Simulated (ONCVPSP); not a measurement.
Pseudopotential generation for Li: ONCV, PBEsol, scalar-relativistic.

```
Element                 : Li (Z = 3)
Generator               : ONCVPSP 4.0.1
Type                    : optimised norm-conserving Vanderbilt (ONCV)
Functional              : PBEsol
Relativity              : scalar-relativistic
Frozen core             : [He]
Valence charge          : 1
Reference configuration : 2s1
Partial waves           : 2s: rc 2.15 bohr, ncon 5, nbas 9, qcut 2.8 1/bohr, 1 projector; p scattering state at 0.34 Ha: rc 2.30 bohr, ncon 5, nbas 9, qcut 3.7 1/bohr, 2 projectors, debl 2.7 Ha; d scattering state at 0.41 Ha: rc 2.30 bohr, ncon 4, nbas 9, qcut 3.7 1/bohr, 2 projectors, debl 2.3 Ha
Local potential         : polynomial inside 2.00 bohr (lpopt 5, dvloc0 4 Ha)
Core correction         : Teter function, fcfact 4.75, rcfact 1.55
```

All-electron outer shells of the reference configuration (PBEsol, scalar-relativistic, ld1.x):

```
shell  level (eV)  outermost node (bohr)  outermost maximum (bohr)
   1s      -51.37                      –                      0.36
   2s       -2.82                   0.84                      3.16
```

Task: Does the generator finish with these settings?

Result: Yes, a potential is produced and its reference levels are reproduced.

Task: Estimate the cutoffs (Ha) at which the residual kinetic energy of the hardest occupied pseudo-wave falls to 1 and 0.1 mHa per electron.

Result: 2.2 Ha and 3.9 Ha. The cutoffs count occupied waves only; projector 2 of the p channel, the hardest unoccupied one, needs 28 Ha at the loose tolerance.

Task: Does the potential have ghost states?

Result: No bound ghost flagged; no localised positive-energy state flagged.

Task: Tests: 2s0.5; 2s0 2p1. Which has the largest error in its energy relative to the reference configuration, and how large is it?

Result: 2s0 2p1, with -1.9 meV (all-electron minus pseudo) on +1.76 eV.

Cost: the ONCVPSP run behind this needed 2.5 s (wall time) on one thread (processor not recorded).
